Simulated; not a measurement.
The same molecule with X = O, S, Se. PBE0-D4/def2-TZVP geometries, multiplicity 1. Each molecule was computed in one conformer, which needn't be the lowest.

Scalar relativity is left out up to krypton.

| X | molecule | mean X–B bond length / Å | mean X–C bond length / Å | LUMO energy (PBE0/def2-TZVPP) / eV | HOMO energy (PBE0/def2-TZVPP) / eV | LUMO energy (PBE/def2-TZVPP) / eV |
| --- | --- | --- | --- | --- | --- | --- |
| O | `COBCl` | 1.334 | 1.416 | -0.29 | -8.78 | -1.28 |
| S | `CSBCl` | 1.766 | 1.810 | -1.08 | -7.72 | -1.98 |

(1) Give the row for X = Se, `C[Se]BCl`. (Best estimate.)

## Answers

(1) Computed: 
```
 X    molecule  mean X–B bond length / Å  mean X–C bond length / Å  LUMO energy (PBE0/def2-TZVPP) / eV  HOMO energy (PBE0/def2-TZVPP) / eV  LUMO energy (PBE/def2-TZVPP) / eV
Se  `C[Se]BCl`                     1.903                     1.951                               -1.22                               -7.31                              -2.09
```

From O to Se the mean X–B bond length rises at each step, by 0.569 Å in all; the mean X–C bond length rises at each step, by 0.535 Å in all; the LUMO energy (PBE0/def2-TZVPP) falls at each step, by 0.93 eV in all; the HOMO energy (PBE0/def2-TZVPP) rises at each step, by 1.47 eV in all; the LUMO energy (PBE/def2-TZVPP) falls at each step, by 0.81 eV in all. Bonds lengthen as the atom grows down the group.

Spin–orbit coupling is left out; it splits and shifts lone-pair levels of the heavy atoms by tenths of an eV.

Positive LUMOs are unbound, so they and the gaps depend on the basis.

Wall times of runs on species here (8 atoms): PBE0-D4/def2-TZVPP single point (3 runs), 2.2 to 3.7 s each; PBE0-D4/def2-TZVP relaxation (3 runs), 19 to 76 s each; PBE0-D4/def2-TZVP vibrational analysis (3 runs), 84 s to 2 min each. They ran on 2 to 4 threads of Arm Neoverse V1 (where recorded). Some hosts were shared with other jobs. The program was a development build.
